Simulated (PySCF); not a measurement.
Here is a job for PySCF.
```python
from pyscf import gto, scf, dft, solvent

mol = gto.M(
    atom='''
B     0.15821246   -0.61014350   -0.82782184
H    -0.35060432   -1.66559223   -1.02874659
F     1.44487790   -0.67256169   -0.36845431
F     0.02989982    0.28299148   -1.86135234
C    -0.07447018    1.43835263    0.73740554
N    -0.68698896    0.14587352    0.42710144
C    -0.78629531   -0.70449773    1.60920414
H    -0.64192902    1.97129702    1.50247088
H     0.94088996    1.26320988    1.08782584
H    -0.02604053    2.03435536   -0.17094511
H    -1.61372686    0.30790033    0.03719496
H    -1.32221239   -0.20036140    2.41608503
H     0.22142675   -0.94910390    1.94084687
H    -1.29834990   -1.62909953    1.35326883
''',
    basis='6-31g',
    verbose=4,
)

mf = dft.RKS(mol)
mf.xc = 'pbe0'
mf = mf.PCM()
mf.with_solvent.method = 'IEF-PCM'
mf.with_solvent.eps = 35.688
mf.with_solvent.r_probe = 0.5
mf.kernel()
```

Question: Predict the dipole moment from PBE0/6-31G, IEF-PCM(acetonitrile) (PySCF).

Answer: 6.72 D

Question: What is the computed Mulliken (on the basis functions themselves) charges in atom order (PBE0/6-31G, IEF-PCM(acetonitrile))?

Answer: B1 0.72, H2 -0.17, F3 -0.40, F4 -0.40, C5 -0.36, N6 -0.70, C7 -0.35, H8 0.20, H9 0.22, H10 0.22, H11 0.39, H12 0.21, H13 0.22, H14 0.21

Question: Give the HOMO-LUMO gap at the level PBE0/6-31G, IEF-PCM(acetonitrile).

Answer: 10.35 eV

Question: Estimate the nuclear repulsion energy that PBE0/6-31G, IEF-PCM(acetonitrile) returns for this input.

Answer: 264.6905 Eh

Question: What is the computed total energy (PBE0/6-31G, IEF-PCM(acetonitrile))?

Answer: -359.976059 Ha

Question: Roughly what does it cost on one core?

Answer: roughly 16 core-seconds.
